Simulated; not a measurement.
Candidate structures and what became of them. C4H5Si, drawn as [C]1=CC=C[SiH2]1. Multiplicity 2 throughout.

Atoms are numbered as in this geometry, which each start damages in one way:

```xyz
10

C      0.7038    -1.3387    -0.2334
C     -0.5979    -1.2802    -0.4526
C     -1.1975     0.0397    -0.2073
C     -0.3607     1.0004     0.2011
Si     1.4009     0.3109     0.3374
H     -1.2237    -2.0968    -0.7791
H     -2.2613     0.1780    -0.3636
H     -0.6992     2.0031     0.4060
H      2.3328     0.9068    -0.6162
H      1.9028     0.2768     1.7077
```
Charge 0, spin multiplicity 2.

Method: PBE0/def2-TZVP, unrestricted.

|  | start | first stationary point | final structure | point group | ΔE (kcal/mol) |
|---|---|---|---|---|---|
| A | positions of C4 and Si5 exchanged | minimum | lost C–Si, C–C, C–H, Si–H …; formed C–C, C–Si, C–H, C–H … (bonds: 3 C–C, 4 C–H, 2 C–Si, 1 H–Si) | C1 | 14.6 |
| B | positions of C3 and Si5 exchanged | minimum | lost C–Si, C–C, C–H, Si–H …; formed C–C, C–Si, C–H, C–H … (bonds: 3 C–C, 4 C–H, 2 C–Si, 1 H–Si) | Cs | 14.8 |
| C | all coordinates scaled by 0.88 | minimum | same bonds | Cs | 0.0 |
| D | bond C2-H6 stretched by 0.5 A | minimum | same bonds | Cs | 0.0 |
| E | every atom displaced at random, sigma 0.20 A | minimum | same bonds | Cs | 0.0 |

ΔE is the electronic energy of the final structure above the lowest one found. Bonds are judged by distance (1.2 times the sum of covalent radii, 1.32 for bridging hydrogen, 1.5 where pieces are held stiffly; atoms across a flat four-ring of two O, N, S or halogen bridges, and doubly bridged s-block atoms, are not joined). A few starts can't show that the lowest structure is among them.
A: <S²> is 1.04 against 0.75 for a pure state.
